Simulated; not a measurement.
Species: Pu XXVI. Configuration: [Xe] 4f14 5d1.

Method: non-relativistic Kohn-Sham, TPSS, spin-polarised, spherical densities, point nucleus; open shells are filled with parallel spins first (spin-orbit coupling, left out, can overturn this in heavy ions); meta-GGA in the generalised Kohn-Sham scheme; relativity is left out, which matters for an element this heavy; computed with a radial shooting solver on a logarithmic mesh with Libxc functionals.

Energy parts (eV):
| part | energy |
|---|---|
| total | -728530.38 |
| kinetic | 728414.83 |
| electron-nucleus | -1684292.92 |
| Hartree | 238922.14 |
| exchange-correlation | -11574.43 |

Orbitals (lengths in bohr, moments of r in powers of bohr; <r^-3> diverges for s and p1/2):
orbital  occ.  eigenvalue (eV)  <r^-3>      <r>       <r^4>  <1/r>
1s down     1        -105733.5       -  0.01608   3.003e-07  93.46
1s up       1        -105733.5       -  0.01608   3.003e-07  93.46
2s up       1        -18934.60       -  0.06724  0.00004681  22.18
2s down     1        -18934.26       -  0.06724  0.00004681  22.18
2p up       3        -18349.11   30090  0.05670  0.00002899  22.23
2p down     3        -18348.85   30090  0.05670  0.00002899  22.23
3s up       1        -5263.493       -   0.1670    0.001490  8.762
3s down     1        -5263.375       -   0.1670    0.001490  8.762
3p up       3        -4976.985    6855   0.1583    0.001290  8.724
3p down     3        -4976.860    6856   0.1583    0.001290  8.725
3d up       5        -4444.595    1251   0.1370   0.0008187  8.676
3d down     5        -4444.355    1251   0.1370   0.0008187  8.676
4s up       1        -1786.038       -   0.3530     0.02763  4.008
4s down     1        -1785.880       -   0.3530     0.02761  4.008
4p up       3        -1652.262    1812   0.3518     0.02816  3.934
4p down     3        -1652.058    1811   0.3517     0.02814  3.934
4d up       5        -1403.649   305.7   0.3462     0.02850  3.792
4d down     5        -1403.342   305.7   0.3462     0.02847  3.792
4f up       7        -1059.709   80.52   0.3288     0.02672  3.577
4f down     7        -1059.352   80.55   0.3287     0.02665  3.578
5s up       1        -808.5059       -   0.6799      0.3555  2.015
5s down     1        -806.5237       -   0.6797      0.3554  2.017
5p up       3        -751.6368   538.5   0.6956      0.3952  1.953
5p down     3        -749.6448   539.5   0.6955      0.3953  1.954
5d up       1        -649.2235   85.77   0.7287      0.4911  1.828
5d down     0        -647.2606   85.84   0.7288      0.4921  1.829

The highest occupied level is 5d up at -649.22 eV. For comparison, the ionisation energy in NIST's Atomic Spectra Database is 668 eV (theoretical). In exact Kohn-Sham theory the highest level is minus the ionisation energy; the functional's error, spin-orbit coupling or QED terms that a run lacks, the filling of open shells and the uncertainty of a tabulated value can all part the two.

Cost: the run behind this took 0.2 s on one thread (processor not recorded).
